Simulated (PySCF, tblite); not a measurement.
Isomers of C8H16N2. Level: GFN2-xTB in tblite, geometry and Hessian alike; calculated harmonic values, unscaled, isolated species. This tight-binding method is rough: wavenumbers can miss measured ones by several per cent, in bad cases by 10 to 20. One conformer each.

Electronic energies: PBE0/pcSseg-1 single points on the GFN2-xTB geometries (PySCF, gas phase).

```tsv
SMILES	electronic energy, lowest = 0 (kcal/mol)
CCNN=C1CCCCC1	0.0
C=CCN(C)N1CCCC1	37.4
C=CCN(N=C)C(C)(C)C	33.5
CN/N=C(\C(C)C)C1CC1	27.9
C=C/C(=N\N)C(C)(C)CC	22.3
```

Problem. How do GFN2-xTB zero-point energies change the relative energies?

Solution. 
```tsv
SMILES	ZPE (kcal/mol)	of it from modes above 1550 cm⁻¹	electronic (kcal/mol)	with ZPE, lowest = 0 (kcal/mol)	lowest mode (cm⁻¹)	rings
CCNN=C1CCCCC1	145.7	71.1	0.0	0.0	44	1
C=C/C(=N\N)C(C)(C)CC	142.7	75.1	22.3	19.4	7i	0
CN/N=C(\C(C)C)C1CC1	143.2	72.1	27.9	25.4	5i	1
C=CCN(N=C)C(C)(C)C	141.8	74.3	33.5	29.5	28	0
C=CCN(C)N1CCCC1	144.1	70.6	37.4	35.9	34	1
```

The zero-point energies span 3.9 kcal/mol, from `C=CCN(N=C)C(C)(C)C` to `CCNN=C1CCCCC1`. Slightly imaginary modes are left out of the zero-point energy: `C=C/C(=N\N)C(C)(C)CC` 6.9i cm⁻¹ and `CN/N=C(\C(C)C)C1CC1` 5.1i cm⁻¹. The order is unchanged.

Problem. And how do the electronic energies of GFN2-xTB itself compare?

Solution. `CCNN=C1CCCCC1` 0.0; `C=C/C(=N\N)C(C)(C)CC` 34.3; `CN/N=C(\C(C)C)C1CC1` 27.2; `C=CCN(N=C)C(C)(C)C` 32.6; `C=CCN(C)N1CCCC1` 29.3 kcal/mol, lowest = 0. Against the energies above, taken from the same isomer `CCNN=C1CCCCC1`, the largest difference is 12.0 kcal/mol.

Problem. What do entropy and thermal enthalpy add at 298.15 K and 1 bar (rigid rotor, harmonic oscillator, one conformer each)?

Solution. 
| SMILES | point group | symmetry number | S (cal/(mol K)) | H − H(0) (kcal/mol) | ZPE + H − H(0) − TS (kcal/mol) |
| --- | --- | --- | --- | --- | --- |
| CCNN=C1CCCCC1 | C1 | 1 | 102.1 | 7.33 | 122.6 |
| C=CCN(N=C)C(C)(C)C | C1 | 1 | 109.5 | 8.50 | 117.6 |
| C=CCN(C)N1CCCC1 | C1 | 1 | 104.9 | 7.56 | 120.4 |

Not tabulated: `C=C/C(=N\N)C(C)(C)CC` (lowest mode only 7i cm⁻¹); `CN/N=C(\C(C)C)C1CC1` (lowest mode only 5i cm⁻¹).

Wall times with 26 atoms in the input, where recorded: PBE0/pcSseg-1 NMR shielding in PySCF (5 runs), 37 s to 3.8 min each. They ran on one thread of AMD EPYC 9R45 or Arm Neoverse V1 (where recorded). Some hosts were shared with other jobs.
